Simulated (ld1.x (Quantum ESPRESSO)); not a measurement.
uranium PAW: all-electron and pseudo phase curves

* Element: U (Z = 92)
* Generator: ld1.x (Quantum ESPRESSO) 7.5
* Type: PAW
* Functional: PBE
* Relativity: scalar-relativistic
* Frozen core: [Xe] 4f14 5d10
* Valence charge: 14
* Reference configuration: 5f3 6s2 6p6 6d1 7s1.75 7p0.25
* Partial waves: 6s (bound): rcut 1.85, rcutus 2.05 bohr; 7s (bound): rcut 1.85, rcutus 2.05 bohr; 6p (bound): rcut 2.50, rcutus 3.10 bohr; 7p (bound): rcut 2.50, rcutus 3.10 bohr; 6d (bound): rcut 2.35, rcutus 2.80 bohr; 6d channel at 1.35 Ry: rcut 2.35, rcutus 2.80 bohr; 5f (bound): rcut 1.40, rcutus 1.60 bohr; 5f channel at 0.2 Ry: rcut 1.40, rcutus 1.60 bohr
* Local potential: all-electron potential smoothed inside 1.60 bohr (lloc = -1)
* Core correction: Bessel-smoothed model core, default radius (core density twice the valence density)
* Augmentation charge: BESSEL, radius 1.05 bohr

The phase is arctan(r·u′/u) with u = r·R(r), unwrapped; energies in Ry, scanned from -6 to 5 Ry. A pole is an energy at which the radial function vanishes at the test radius. The pseudo phase is shifted by a multiple of π to meet the all-electron one at the reference energy, and phase errors are pseudo minus all-electron; the curves can meet again beyond the range given. Levels narrower than the energy grid can be missing from the lists of poles. Where the grid stepped over a known ghost or core level, its pole and its step of π were put in at the level’s energy.

```json
{"channel": "s", "radius (bohr)": "3.35", "reference energy (Ry)": "-0.33", "poles, all-electron": "-3.52, 1.51", "poles, pseudo": "-3.52, -2.84, 1.51", "unbroken range about the reference energy with phases within 0.05 rad": "-2.8 to 4.0", "phase error 1 Ry above the reference energy (rad)": "+0.000"}
{"channel": "p", "radius (bohr)": "3.35", "reference energy (Ry)": "-0.10", "poles, all-electron": "-1.62, 2.96", "poles, pseudo": "-1.60, -0.95, 0.81", "unbroken range about the reference energy with phases within 0.05 rad": "-0.6 to 0.1", "phase error 1 Ry above the reference energy (rad)": "-0.960"}
{"channel": "d", "radius (bohr)": "3.35", "reference energy (Ry)": "-0.19", "poles, all-electron": "0.49", "poles, pseudo": "0.49, 4.89", "unbroken range about the reference energy with phases within 0.05 rad": "the whole range", "phase error 1 Ry above the reference energy (rad)": "-0.000"}
{"channel": "f", "radius (bohr)": "3.35", "reference energy (Ry)": "-0.27", "poles, all-electron": "-0.20, 3.08", "poles, pseudo": "-0.20, 3.09", "unbroken range about the reference energy with phases within 0.05 rad": "the whole range", "phase error 1 Ry above the reference energy (rad)": "-0.000"}
```

Note: ghost state, extra bound levels that the all-electron valence spectrum of the same l lacks: s at -38.7 eV (p, d not tested). A true bound ghost makes a file unfit for plane-wave use. Its overlap operator is not positive definite in a basis up to 400 Ry (lowest eigenvalue p -0.32, d -0.03), so the file is unfit for use: the generalised eigenproblem breaks down once the basis is large enough, and its test numbers describe a broken file.

Phases in the d channel:

```
E (Ry)  all-electron  pseudo
 -6.00         1.446   1.446
 -5.48         1.440   1.440
 -4.96         1.433   1.433
 -4.44         1.425   1.424
 -3.92         1.414   1.414
 -3.40         1.401   1.401
 -2.88         1.385   1.384
 -2.36         1.361   1.361
 -1.84         1.325   1.325
 -1.32         1.261   1.260
 -0.80         1.088   1.088
 -0.28        -0.239  -0.239
  0.24        -1.460  -1.460
  0.76        -1.647  -1.647
  1.28        -1.765  -1.765
  1.80        -1.940  -1.940
  2.32        -2.533  -2.547
  2.84        -4.051  -4.079
  3.36        -4.456  -4.472
  3.88        -4.584  -4.598
  4.40        -4.649  -4.666
  4.92        -4.693  -4.715
```

The phases are scanned on a grid, which can step over a narrow ghost, so a range of agreement may be shorter than given.

The calculation behind this took 2.1 s of wall time on one thread (processor not recorded).
